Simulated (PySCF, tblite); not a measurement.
Isomers of C5H13OP, one GFN2-xTB conformer each. Single-point energies are computed at PBE0/pcSseg-1 (PySCF, gas phase, no added dispersion term), electronic only.

Question: Rank them by PBE0/pcSseg-1 energy, lowest first (kJ/mol).
A. `[CH3:1][CH2:2][CH2:3][P:4]([CH3:5])[CH2:6][OH:7]` with C1–C2–C3–P4 -177°, C2–C3–P4–C5 -81°, C3–P4–C6–O7 -70°, P4–C6–O7–H -59°
B. `[CH2:1]=[P:2]([CH3:3])([CH3:4])[CH2:5][O:6][CH3:7]` with C1–P2–C5–O6 180°, P2–C5–O6–C7 180°

Answer: A (0.0), B (166.1).

As drawn, the lower has an O–H bond, which the higher lacks. GFN2-xTB itself gives, in the same order: 0.0, 161.1. Both levels put the same isomer lowest.

Question: Which frontier levels, dipoles and rotational constants go with these structures?

Answer: 
| SMILES | HOMO (eV, PBE0/pcSseg-1) | LUMO (eV) | dipole (D) | A, B, C (MHz) |
| --- | --- | --- | --- | --- |
| CCCP(C)CO | -6.63 | 0.80 | 1.20 | 2956, 1185, 932.9 |
| C=P(C)(C)COC | -5.16 | 1.13 | 3.65 | 3642, 1224, 1195 |

Question: What happens when harmonic zero-point energies from GFN2-xTB frequencies are added?

Answer: 
```csv
SMILES,ZPE (kJ/mol),electronic (kJ/mol),with ZPE (kJ/mol)
CCCP(C)CO,449.4,0.0,0.0
C=P(C)(C)COC,433.2,166.1,149.9
```

The zero-point energies span 16.2 kJ/mol. The order is unchanged.

Of two of the runs behind this (PBE0/pcSseg-1 NMR shielding; inputs of 20 atoms), the shorter took 91 s of wall time and the longer 96 s, on one thread (processor not recorded).
